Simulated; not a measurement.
Minus the highest occupied eigenvalue as an estimate of the ionisation energy, Ru20+ to Ru39+. The LB94 potential has the -1/r tail that LDA and GGA lack but no energy functional. Calculated with a radial shooting solver on a logarithmic mesh with Libxc functionals: Dirac Kohn-Sham, LB94 model potential, spin-unpolarised, spherical densities, finite nucleus; open shells fill j = l - 1/2 first; Fermi nuclear charge, rms radius 4.4809 fm.

| species | configuration | HOMO | -e(HOMO) (eV) | <r> (bohr) | IE, NIST (eV) | kind |
|---|---|---|---|---|---|---|
| Ru20+ | [Ar] 3d6 | 3d5/2 | 903.62 | 0.350 | 905 | theory |
| Ru21+ | [Ar] 3d5 | 3d5/2 | 967.47 | 0.344 | 981 | theory |
| Ru22+ | [Ar] 3d4 | 3d3/2 | 1038.7 | 0.336 | 1048 | theory |
| Ru23+ | [Ar] 3d3 | 3d3/2 | 1106.1 | 0.330 | 1115 | theory |
| Ru24+ | [Ar] 3d2 | 3d3/2 | 1175.1 | 0.325 | 1187 | theory |
| Ru25+ | [Ar] 3d1 | 3d3/2 | 1245.6 | 0.320 | 1253 | theory |
| Ru26+ | [Ar] | 3p3/2 | 1443.6 | 0.358 | 1447 | semi-emp. |
| Ru27+ | [Ne] 3s2 3p5 | 3p3/2 | 1508.5 | 0.355 | 1507 | semi-emp. |
| Ru28+ | [Ne] 3s2 3p4 | 3p3/2 | 1574.2 | 0.351 | 1577 | semi-emp. |
| Ru29+ | [Ne] 3s2 3p3 | 3p3/2 | 1640.7 | 0.348 | 1659 | semi-emp. |
| Ru30+ | [Ne] 3s2 3p2 | 3p1/2 | 1740.9 | 0.337 | 1743 | semi-emp. |
| Ru31+ | [Ne] 3s2 3p1 | 3p1/2 | 1810.4 | 0.334 | 1794 | semi-emp. |
| Ru32+ | [Ne] 3s2 | 3s1/2 | 1952.6 | 0.347 | 1949 | semi-emp. |
| Ru33+ | [Ne] 3s1 | 3s1/2 | 2020.4 | 0.344 | 2013.0 | semi-emp. |
| Ru34+ | [Ne] | 2p3/2 | 4726.2 | 0.125 | 4758 | semi-emp. |
| Ru35+ | [He] 2s2 2p5 | 2p3/2 | 4912.3 | 0.124 | 4939 | semi-emp. |
| Ru36+ | [He] 2s2 2p4 | 2p3/2 | 5100.8 | 0.123 | 5136 | semi-emp. |
| Ru37+ | [He] 2s2 2p3 | 2p3/2 | 5291.5 | 0.121 | 5330 | semi-emp. |
| Ru38+ | [He] 2s2 2p2 | 2p1/2 | 5635.8 | 0.116 | 5647 | semi-emp. |
| Ru39+ | [He] 2s2 2p1 | 2p1/2 | 5836.7 | 0.115 | 5861 | semi-emp. |

Reference values: NIST Atomic Spectra Database (exp. = measured, semi-emp. = semi-empirical, theory = theoretical value adopted there). Spin polarisation and multiplet splitting are left out.

Beside tabulated values, note that spin-unpolarised runs miss the spin-polarisation part of the exchange energy of open shells.

Time and hardware: 20 timed runs behind this needed 0.04 to 0.08 s of wall time each (median 0.06 s), on one thread (processor not recorded).
